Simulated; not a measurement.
## Worked example: C2H6 + C2H7GaO3 → C2H6O + C2H7GaO2

Species: C2H6 (ethane) `CC`, singlet; C2H7GaO3 `C[O][Ga]([OH])[O]C`, singlet; C2H6O (ethanol) `CCO`, singlet; C2H7GaO2 `C[O][GaH][O]C`, singlet. The partners trade H for OH: C–H and Ga–OH bonds give way to C–OH and Ga–H.

Shapes, held fixed at every level: PBE0-D4/def2-TZVP. Flexible molecules stand in one conformer, not always the lowest. Programs: an electronic-structure code. Electronic energies: no zero-point or thermal term.

At CCSD(T)/def2-TZVPP; 1 Eh = 2625.50 kJ/mol:

| species | energy (Eh) |
| --- | --- |
| C2H6 | -79.675440 |
| C2H7GaO3 | -2229.207954 |
| C2H6O | -154.800182 |
| C2H7GaO2 | -2154.031125 |

**Question.** Work out ΔE of the reaction at this level.

**Answer.** 
1. Products less reactants: (-154.800182) + (-2154.031125) − [(-79.675440) + (-2229.207954)] = 0.052087 Eh = +136.8 kJ/mol.

Other levels give +121.5 (PBE-D4/def2-TZVPP) to +136.7 kJ/mol (CCSD/def2-TZVPP). No measured value is set beside it here. Relativity is left out for Ga. Outer-core shells of Ga are correlated, in sets that cover them unevenly. The median of the other levels is +126.8 kJ/mol.

Time and hardware: 27 timed runs behind this (inputs of 8 to 13 atoms) took 0.65 s to 5.8 min of wall time each (median 6 s), on 2 to 4 threads of AMD EPYC 7R13 or Arm Neoverse V2 (where recorded), plus one NVIDIA H100 GPU for 6 of the runs. Some hosts and some GPUs were shared with other jobs. The program was a development build.
